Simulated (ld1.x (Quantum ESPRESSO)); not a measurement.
## Pseudopotential generation for manganese: ultrasoft, PBEsol, fully relativistic.

ld1.x (Quantum ESPRESSO) 7.5 was run on this input:

```
&input
   title='Mn', zed=25., rel=2, dft='PBESOL', iswitch=3,
   config='[Ar] 3d5 4s2 4p0', rel_dist='average',
   nld=5, rlderiv=1.85, eminld=-8.0, emaxld=5.0, deld=0.04
 /
 &inputp
   pseudotype=3, tm=.true., lloc=-1, rcloc=1.65,
   nlcc=.true., new_core_ps=.true., rcore=0.70,
   which_augfun='PSQ', rmatch_augfun=0.75,
   file_pseudopw='Mn.UPF', file_wfcaegen='ae.wfc', file_wfcncgen='nc.wfc', file_beta='beta', file_chi='chi', file_wfcusgen='us.wfc'
 /
6
3S  1  0   2.00   0.00  1.40  1.70  0.0
4S  2  0   2.00   0.00  1.40  1.70  0.0
3P  2  1   6.00   0.00  1.25  1.70  0.0
4P  3  1   0.00   0.00  1.25  1.70  0.0
3D  3  2   5.00   0.00  0.95  1.15  0.0
3D  3  2   0.00   2.40  0.95  1.15  0.0
 &test
   configts(1)='3s2 3p6 3d5 4s2 4p0'
 /
```

Command:

```bash
ld1.x < Mn.in > Mn.out
```

Resulting log (shortened: banner, matrices, multipoles, cross overlaps and the repeated all-electron block are left out):

```
[... start of the log left out ...]

     Wfc 3S LC norm =  0.99968488 SC norm =  0.00031489 missing  0.00000023

     Wfc 4S LC norm =  0.99997130 SC norm =  0.00002550 missing  0.00000319

     Wfc 3P LC norm =  0.99972279 SC norm =  0.00027701 missing  0.00000019

     Wfc 3P LC norm =  0.99972722 SC norm =  0.00027206 missing  0.00000072

     Wfc 4P LC norm =  0.99998621 SC norm =  0.00001233 missing  0.00000145

     Wfc 4P LC norm =  0.99998651 SC norm =  0.00000953 missing  0.00000396

     Wfc 3D LC norm =  0.99983508 SC norm =  0.00016490 missing  0.00000003

     Wfc 3D LC norm =  0.99983631 SC norm =  0.00015884 missing  0.00000486
      Wfc-us  3S rcutus= 1.701  Estimated cut-off energy=    19.53 Ry
      Wfc-us  4S rcutus= 1.701  Estimated cut-off energy=    40.36 Ry
      Wfc-us  3P rcutus= 1.701  Estimated cut-off energy=    29.75 Ry
      Wfc-us  3P rcutus= 1.701  Estimated cut-off energy=    29.70 Ry
      Wfc-us  4P rcutus= 1.701  Estimated cut-off energy=    56.45 Ry
      Wfc-us  4P rcutus= 1.701  Estimated cut-off energy=    56.33 Ry
      Wfc-us  3D rcutus= 1.140  Estimated cut-off energy=    87.43 Ry
      Wfc-us  3D rcutus= 1.140  Estimated cut-off energy=    87.41 Ry
      Wfc-us  3D rcutus= 1.140  Estimated cut-off energy=   109.03 Ry
      Wfc-us  3D rcutus= 1.140  Estimated cut-off energy=   108.67 Ry

     Q pseudized with Bessel functions
     Expected ecutrho=     689.8551 due to l1=  2   l2=  2

 %%%%%%%%%%%%%%%%%%%%%%%%%%%%%%%%%%%%%%%%%%%%%%%%%%%%%%%%%%%%%%%%%%%%%%%%%%%%%%
     Error in routine chargeps (1):
     negative rho
 %%%%%%%%%%%%%%%%%%%%%%%%%%%%%%%%%%%%%%%%%%%%%%%%%%%%%%%%%%%%%%%%%%%%%%%%%%%%%%

     stopping ...
```

The run stopped because the spherical valence density built from the smooth waves and the augmentation charge turned negative at some radius.

The run took about 0.14 s on one core of a shared server CPU.
